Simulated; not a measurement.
Input file:

```yaml
crystal:
  periodic: [false, false, false]
  atoms:
    - { symbol: Al, position_ang: [-0.082804, -0.412447, 0.327876] }
    - { symbol: O, position_ang: [1.044483, -0.07769, -1.196095] }
    - { symbol: O, position_ang: [0.782343, -0.919114, 1.716523] }
    - { symbol: O, position_ang: [-1.424095, -1.334965, -0.216427] }
    - { symbol: H, position_ang: [0.517155, 0.909136, -1.01281] }
    - { symbol: "N", position_ang: [-0.372763, 1.440858, 0.008777] }
    - { symbol: H, position_ang: [0.803219, -0.482912, -2.040635] }
    - { symbol: H, position_ang: [1.726698, -0.830645, 1.860663] }
    - { symbol: H, position_ang: [-1.675869, -2.170533, 0.184537] }
    - { symbol: H, position_ang: [-1.309998, 1.726601, -0.274402] }
    - { symbol: H, position_ang: [-0.008467, 2.151612, 0.641994] }
basis:
  gaussian: { orbitals: def2-SVP }
hamiltonian:
  xc: b3lyp
  dispersion: d4
md:
  timestep: 0.5
  n_steps: 200
  ensemble: nve
  temperature: 300.0
  initial_velocities: maxwell_boltzmann
  seed: 5301
```

Command:

```bash
$ dft run input.yaml --threads 2 --pin off --max-ram 3072MiB --backend cpu --events-out ev --progress --plain --runs-dir out
```

Hardware: 2 threads of Arm Neoverse V2, with other jobs on the host.

Task: Roughly how long does this run take, and how much memory?

Result: 7.2 min, with a peak of 0.21 GiB, for 201 ionic steps.
